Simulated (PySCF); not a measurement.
# Telling settings apart by their effects on BHandHLYP/pcSseg-1 results

All runs: PySCF with density fitting, gas phase, non-relativistic, closed shells, each molecule at its own PBE0-D3(BJ)/def2-SVP geometry. Shieldings use GIAOs. Starting from BHandHLYP/pcSseg-1, one thing was changed at a time: the functional to BP86, the functional to CAM-B3LYP, the functional to PBE0, the functional to LDA.

Changes against BHandHLYP/pcSseg-1 in 6 molecules:

```json
{"molecule": "C=C[Si@](C)(F)Cl", "changed to": "BP86", "mean 1H shielding (ppm)": "-0.19", "HOMO energy (eV)": "+2.05", "mean 13C shielding (ppm)": "-2.6"}
{"molecule": "C=C[Si@](C)(F)Cl", "changed to": "CAM-B3LYP", "mean 1H shielding (ppm)": "-0.12", "HOMO energy (eV)": "-0.35", "mean 13C shielding (ppm)": "-2.8"}
{"molecule": "C=C[Si@](C)(F)Cl", "changed to": "PBE0", "mean 1H shielding (ppm)": "-0.23", "HOMO energy (eV)": "+0.96", "mean 13C shielding (ppm)": "+1.0"}
{"molecule": "C=C[Si@](C)(F)Cl", "changed to": "LDA", "mean 1H shielding (ppm)": "-0.72", "HOMO energy (eV)": "+1.96", "mean 13C shielding (ppm)": "-7.0"}
{"molecule": "C=C(C#N)[SiH2]P", "changed to": "BP86", "mean 1H shielding (ppm)": "-0.31", "HOMO energy (eV)": "+1.94", "mean 13C shielding (ppm)": "-1.3"}
{"molecule": "C=C(C#N)[SiH2]P", "changed to": "CAM-B3LYP", "mean 1H shielding (ppm)": "-0.13", "HOMO energy (eV)": "-0.29", "mean 13C shielding (ppm)": "-2.9"}
{"molecule": "C=C(C#N)[SiH2]P", "changed to": "PBE0", "mean 1H shielding (ppm)": "-0.30", "HOMO energy (eV)": "+0.95", "mean 13C shielding (ppm)": "+1.3"}
{"molecule": "C=C(C#N)[SiH2]P", "changed to": "LDA", "mean 1H shielding (ppm)": "-0.91", "HOMO energy (eV)": "+1.96", "mean 13C shielding (ppm)": "-7.1"}
{"molecule": "F[SiH2]C/C=C\\Cl", "changed to": "BP86", "mean 1H shielding (ppm)": "-0.42", "HOMO energy (eV)": "+2.04", "mean 13C shielding (ppm)": "-2.6"}
{"molecule": "F[SiH2]C/C=C\\Cl", "changed to": "CAM-B3LYP", "mean 1H shielding (ppm)": "-0.18", "HOMO energy (eV)": "-0.29", "mean 13C shielding (ppm)": "-2.5"}
{"molecule": "F[SiH2]C/C=C\\Cl", "changed to": "PBE0", "mean 1H shielding (ppm)": "-0.33", "HOMO energy (eV)": "+0.99", "mean 13C shielding (ppm)": "+1.5"}
{"molecule": "F[SiH2]C/C=C\\Cl", "changed to": "LDA", "mean 1H shielding (ppm)": "-1.02", "HOMO energy (eV)": "+1.98", "mean 13C shielding (ppm)": "-5.6"}
{"molecule": "F[Si]1(Cl)CCC1", "changed to": "BP86", "mean 1H shielding (ppm)": "-0.33", "HOMO energy (eV)": "+2.49", "mean 13C shielding (ppm)": "-8.0"}
{"molecule": "F[Si]1(Cl)CCC1", "changed to": "CAM-B3LYP", "mean 1H shielding (ppm)": "-0.13", "HOMO energy (eV)": "-0.12", "mean 13C shielding (ppm)": "-2.4"}
{"molecule": "F[Si]1(Cl)CCC1", "changed to": "PBE0", "mean 1H shielding (ppm)": "-0.26", "HOMO energy (eV)": "+1.24", "mean 13C shielding (ppm)": "-0.9"}
{"molecule": "F[Si]1(Cl)CCC1", "changed to": "LDA", "mean 1H shielding (ppm)": "-0.83", "HOMO energy (eV)": "+2.48", "mean 13C shielding (ppm)": "-7.1"}
{"molecule": "C=C(F)[SiH2]CCl", "changed to": "BP86", "mean 1H shielding (ppm)": "-0.24", "HOMO energy (eV)": "+2.24", "mean 13C shielding (ppm)": "-2.3"}
{"molecule": "C=C(F)[SiH2]CCl", "changed to": "CAM-B3LYP", "mean 1H shielding (ppm)": "-0.11", "HOMO energy (eV)": "-0.24", "mean 13C shielding (ppm)": "-2.3"}
{"molecule": "C=C(F)[SiH2]CCl", "changed to": "PBE0", "mean 1H shielding (ppm)": "-0.25", "HOMO energy (eV)": "+1.08", "mean 13C shielding (ppm)": "+1.7"}
{"molecule": "C=C(F)[SiH2]CCl", "changed to": "LDA", "mean 1H shielding (ppm)": "-0.80", "HOMO energy (eV)": "+2.18", "mean 13C shielding (ppm)": "-5.3"}
{"molecule": "CB1SCCS1", "changed to": "BP86", "mean 1H shielding (ppm)": "-0.32", "HOMO energy (eV)": "+2.05", "mean 13C shielding (ppm)": "-7.4"}
{"molecule": "CB1SCCS1", "changed to": "CAM-B3LYP", "mean 1H shielding (ppm)": "-0.11", "HOMO energy (eV)": "-0.25", "mean 13C shielding (ppm)": "-1.8"}
{"molecule": "CB1SCCS1", "changed to": "PBE0", "mean 1H shielding (ppm)": "-0.26", "HOMO energy (eV)": "+1.00", "mean 13C shielding (ppm)": "-0.9"}
{"molecule": "CB1SCCS1", "changed to": "LDA", "mean 1H shielding (ppm)": "-0.79", "HOMO energy (eV)": "+2.05", "mean 13C shielding (ppm)": "-6.1"}
```

For `F[Si@@H]1CC[C@H]1Cl` the BHandHLYP/pcSseg-1 run gave mean 1H shielding 29.07 ppm, HOMO energy -9.08 eV, mean 13C shielding 154.8 ppm. The changed runs lost their labels:

```tsv
run	mean 1H shielding (ppm)	HOMO energy (eV)	mean 13C shielding (ppm)
A	28.71	-6.62	147.5
B	28.92	-9.20	152.5
C	28.78	-7.86	154.5
D	28.19	-6.63	148.3
```

Which run belongs to which change?

A: BP86; B: CAM-B3LYP; C: PBE0; D: LDA.

```tsv
run	change of mean 1H shielding (ppm), here / mean of the others	change of HOMO energy (eV), here / mean of the others	change of mean 13C shielding (ppm), here / mean of the others	next best match
A	-0.36 / -0.30	+2.46 / +2.14	-7.3 / -4.0	LDA
B	-0.15 / -0.13	-0.12 / -0.26	-2.3 / -2.5	PBE0
C	-0.29 / -0.27	+1.22 / +1.04	-0.3 / +0.6	BP86
D	-0.88 / -0.85	+2.45 / +2.10	-6.5 / -6.4	BP86
```

Each run is given to the change whose mean effect on the other molecules lies nearest, every quantity measured in units of its scatter between molecules.

Would one quantity have been enough? Give each run to the change with the nearest mean effect on that quantity alone.

mean 1H shielding: 3 of 4 runs rightly; HOMO energy: 3 of 4 runs rightly; mean 13C shielding: 3 of 4 runs rightly.

Only sets that this rule tells apart clearly are shown.

Wall times with 12 to 13 atoms in the input: PBE0/pcSseg-1 NMR shielding (7 runs), 8.7 to 21 s each; BHandHLYP/pcSseg-1 NMR shielding (7 runs), 8.6 to 18 s each; LDA/pcSseg-1 NMR shielding (7 runs), 10 to 22 s each; BP86/pcSseg-1 NMR shielding (7 runs), 13 to 27 s each; CAM-B3LYP/pcSseg-1 NMR shielding (7 runs), 12 to 25 s each. They ran on one thread of various Arm Neoverse and Intel Xeon processors. This isn't a like-for-like benchmark. The hosts were shared, so the times are rough.
